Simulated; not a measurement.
All-electron atom: La XI in [Kr] 4d10 5s1 (the NIST ground configuration).

All-electron calculation, scalar-relativistic Kohn-Sham, LDA (Slater exchange, Perdew-Wang correlation), spin-polarised, spherical densities, finite nucleus; open shells are filled with parallel spins first (spin-orbit coupling, left out, can overturn this in heavy ions); Fermi nuclear charge, rms radius 4.855 fm. Program: a radial shooting solver on a logarithmic mesh with Libxc functionals.

Energy parts (eV):
total: -230235.18
kinetic: 243490.13
electron-nucleus: -550456.49
Hartree: 81954.78
exchange-correlation: -5223.60

Orbitals (lengths in bohr, moments of r in powers of bohr):
1s up: occ. 1; eigenvalue (eV) -38857.28; <r> 0.02509; <r^2> 0.0008551
1s down: occ. 1; eigenvalue (eV) -38857.14; <r> 0.02509; <r^2> 0.0008551
2s up: occ. 1; eigenvalue (eV) -6310.113; <r> 0.1075; <r^2> 0.01364
2s down: occ. 1; eigenvalue (eV) -6310.031; <r> 0.1075; <r^2> 0.01364
2p up: occ. 3; eigenvalue (eV) -5674.296; <r> 0.09427; <r^2> 0.01085
2p down: occ. 3; eigenvalue (eV) -5674.214; <r> 0.09427; <r^2> 0.01085
3s up: occ. 1; eigenvalue (eV) -1462.945; <r> 0.2854; <r^2> 0.09308
3s down: occ. 1; eigenvalue (eV) -1462.831; <r> 0.2854; <r^2> 0.09308
3p up: occ. 3; eigenvalue (eV) -1259.776; <r> 0.2833; <r^2> 0.09302
3p down: occ. 3; eigenvalue (eV) -1259.661; <r> 0.2833; <r^2> 0.09301
3d up: occ. 5; eigenvalue (eV) -967.0151; <r> 0.2599; <r^2> 0.07964
3d down: occ. 5; eigenvalue (eV) -966.9082; <r> 0.2599; <r^2> 0.07964
4s up: occ. 1; eigenvalue (eV) -407.1662; <r> 0.6508; <r^2> 0.4775
4s down: occ. 1; eigenvalue (eV) -406.9176; <r> 0.6504; <r^2> 0.4768
4p up: occ. 3; eigenvalue (eV) -340.5444; <r> 0.6872; <r^2> 0.5361
4p down: occ. 3; eigenvalue (eV) -340.2501; <r> 0.6865; <r^2> 0.5349
4d up: occ. 5; eigenvalue (eV) -243.7137; <r> 0.7504; <r^2> 0.6495
4d down: occ. 5; eigenvalue (eV) -243.2904; <r> 0.7485; <r^2> 0.6458
5s up: occ. 1; eigenvalue (eV) -163.1440; <r> 1.367; <r^2> 2.079
5s down: occ. 0; eigenvalue (eV) -161.2280; <r> 1.365; <r^2> 2.074

The highest occupied level is 5s up at -163.14 eV. The electron density at the nucleus is 3.632e+05 e/bohr^3 (large components only). The density falls to 0.001 e/bohr^3 at r = 2.38 bohr. Spin moment in Bohr magnetons: 1.

Timing: the run behind this took 0.14 s of wall time on one thread (processor not recorded).
